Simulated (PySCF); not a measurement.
These compounds are isomers of formula C4H7FO3Si.

A. `C[C@@H](F)[Si@H](C=O)C(=O)O`
B. `O=C[C@@H]1O[C@H](F)OC[SiH2]1`
C. SMILES CO[C@H]1OC=C(F)[SiH2]O1
D. SMILES C[C@@H](F)[Si@H](C=O)OC=O

Spectrum 1. ¹H NMR (400 MHz, computed): δ 12.28 (m, 1H), 6.74 (br s, 1H), 5.44 (m, 1H), 4.59 (m, 1H), 1.71 (m, 3H). ¹³C{¹H} NMR (computed): δ 239.8 (CH), 180.5 (C), 90.1 (CH), 22.0 (CH3).

Spectrum 2. ¹H NMR (400 MHz, computed): δ 12.16 (m, 1H), 8.42 (s, 1H), 5.20 (m, 1H), 4.83 (m, 1H), 1.50 (m, 3H). ¹³C{¹H} NMR (computed): δ 244.7 (CH), 166.7 (CH), 89.0 (CH), 17.4 (CH3).

Spectrum 3. ¹H NMR (400 MHz, computed): δ 10.67 (d, 1H), 6.37 (m, 1H), 4.57 (m, 1H), 4.52 (m, 1H), 4.47 (m, 1H), 4.11 (m, 1H), 3.84 (m, 1H). ¹³C{¹H} NMR (computed): δ 214.5 (CH), 117.8 (CH), 74.8 (CH), 49.9 (CH2).

Spectrum 4. ¹H NMR (400 MHz, computed): δ 7.38 (m, 1H), 5.78 (s, 1H), 5.38 (m, 1H), 5.04 (m, 1H), 3.62 (s, 3H). ¹³C{¹H} NMR (computed): δ 156.2 (C), 150.5 (CH), 110.6 (CH), 55.9 (CH3).

[PySCF 2.14: GIAO PBE0/pcSseg-1 shieldings; coordinates at the GFN2-xTB level; one averaged value for each set of equivalent atoms; non-relativistic; no solvent; single conformer]

δ = σ(ref) − σ, references computed at the same level: TMS for ¹H (σref 31.72) and ¹³C (σref 186.93). Splittings of carbon signals by F and P are missing where no couplings were computed. Where no couplings were computed, multiplicities follow the n + 1 count of equivalent neighbours, and m marks all less simple cases (inequivalent or close neighbours, rings, F or P nearby). Acid and N–H amide carbonyl carbons lie up to 10 ppm further downfield in solution (hydrogen bonding). Shifts are as computed. Against solution values, carbons near 30 ppm lie about +3 ppm off and those near 130 ppm about +5 ppm. Of 1309 compounds with measured shifts, 239 miss one by over three times the rms of a fit or turn the order of signals round; such compounds aren't used in these exercises. OH and NH positions are gas-phase values without hydrogen bonding to other molecules.

Q: Which spectrum belongs to which compound?

A: 1–A, 2–D, 3–B, 4–C.

- Spectrum 1 (A): 4 ¹³C signals; δC 90.1 is an sp3 CH bonded to F and Si; δC 22.0 is a methyl carbon.
- Spectrum 2 (D): 4 ¹³C signals; δC 89.0 is an sp3 CH bonded to F and Si; δC 17.4 is a methyl carbon.
- Spectrum 3 (B): 4 ¹³C signals; δC 214.5 is an aldehyde carbonyl carbon; δC 117.8 is an sp3 carbon bearing two oxygens.
- Spectrum 4 (C): 4 ¹³C signals; δC 150.5 is an alkene carbon bearing oxygen; δC 110.6 is an sp3 carbon bearing two oxygens.

Timing: 4 timed runs behind this (PBE0/pcSseg-1 NMR shielding; inputs of 16 atoms) took 34 to 63 s of wall time each, on one thread of Arm Neoverse N1 or Arm Neoverse V2. The hosts were shared with other jobs.
